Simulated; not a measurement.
Values are calculated unless marked as measured or tabulated.
As IV, 30 electrons, occupied as [Ar] 3d10 4s2 (the NIST ground configuration). Code: a radial shooting solver on a logarithmic mesh with Libxc functionals. Model: non-relativistic Kohn-Sham, PBEsol, spin-polarised, spherical densities, point nucleus.

Unscreened Slater integrals over Kohn-Sham orbitals (hartree). They are taken over the spin-up orbitals. Empty in this configuration: 4p.

| integral | value |
|---|---|
| F0(4s,4s) | 0.50972 |
| F0(4s,3d) | 0.64529 |
| G2(4s,3d) | 0.060885 |
| F0(4s,3p) | 0.65042 |
| G1(4s,3p) | 0.044889 |
| F0(4s,3s) | 0.65153 |
| G0(4s,3s) | 0.033150 |
| F0(4s,4p) | 0.47434 |
| G1(4s,4p) | 0.32057 |
| F0(3d,3d) | 1.3767 |
| F2(3d,3d) | 0.64957 |
| F4(3d,3d) | 0.40664 |
| F0(3d,3p) | 1.4078 |
| F2(3d,3p) | 0.67150 |
| G1(3d,3p) | 0.81763 |
| G3(3d,3p) | 0.50310 |
| F0(3d,3s) | 1.4193 |
| G2(3d,3s) | 0.61825 |
| F0(3d,4p) | 0.57441 |
| F2(3d,4p) | 0.12585 |
| G1(3d,4p) | 0.045805 |
| G3(3d,4p) | 0.041343 |
| F0(3p,3p) | 1.4531 |
| F2(3p,3p) | 0.72764 |
| F0(3p,3s) | 1.4645 |
| G1(3p,3s) | 0.96765 |
| F0(3p,4p) | 0.57819 |
| F2(3p,4p) | 0.11639 |
| G0(3p,4p) | 0.029747 |
| G2(3p,4p) | 0.034427 |
| F0(3s,3s) | 1.4777 |
| F0(3s,4p) | 0.57887 |
| G1(3s,4p) | 0.032645 |
| F0(4p,4p) | 0.44634 |
| F2(4p,4p) | 0.23781 |

Run time: the calculation behind this took 0.23 s (wall time) on one thread (processor not recorded).
